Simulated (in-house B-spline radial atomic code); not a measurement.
Results of a calculation; reference values are marked as such.
## From levels and matrix elements to observables: neutral francium

One electron outside the [Xe] 4f14 5d10 6s2 6p6 core, from a B-spline radial code for spherical atoms: Brueckner orbitals with a screened correlation potential on Dirac-Hartree-Fock, Breit and QED terms for the lowest states, dipole elements in length form with static core polarisation. The core's own polarisability, by RPA, is 20.4 bohr³.

```csv
state,removal energy (cm⁻¹),size of the reduced dipole element to 7s1/2 (a.u.)
7s1/2,33070,-
8s1/2,13137,-
7p1/2,20695,4.277
7p3/2,18974,5.887
8p1/2,9754,0.2835
8p3/2,9204,0.8866
```

Use R = 109737.3 cm⁻¹, 1 hartree = 219474.6 cm⁻¹, c = 137.036 and 1 a.u. of rate = 4.1341e16 s⁻¹.

(1) Find the quantum defects of the two s states and predict 9s1/2.

(2) What are the wavelength, oscillator strength and rate of 7s1/2–7p3/2?

(3) Estimate the static polarisability of 7s1/2.

Answers

(1) With n* = √(R/E): 7s1/2 has n* = 1.8216, δ = 5.1784; 8s1/2 has n* = 2.8902, δ = 5.1098. Ritz's form δ = δ0 + b/n*² gives b = 0.378, δ0 = 5.0646, so with n* ≈ 9 − 5.1098, δ = 5.0895 and E = R × 1²/(9 − 5.0895)² = 7176 cm⁻¹. The program finds 7182 cm⁻¹.

(2) ΔE = 14096 cm⁻¹ = 0.06423 hartree, λ = 709.42 nm in vacuum. f = (2/3) ΔE D²/(2j + 1 of the lower state) = (2/3) × 0.06423 × 5.887²/2 = 0.7420. A = (4/3) ΔE³ D²/(c³ (2j' + 1)) = 1.1893e-09 a.u. = 4.917e+07 s⁻¹, a partial lifetime of 20.34 ns.

(3) Each p state adds (2/3) D²/(2 ΔE): 7p1/2 108.1, 7p3/2 179.9, 8p1/2 0.2522, 8p3/2 2.41. With the core the sum is 311.1 bohr³. The program's sum over the whole spectrum, Pauli blocking of the core included, is 311.6; the recommended value is 317.8 (Schwerdtfeger and Nagle, table of static dipole polarizabilities (2023 update)).

Timing: the calculation behind this took 7.4 min of wall time on one thread (processor not recorded).
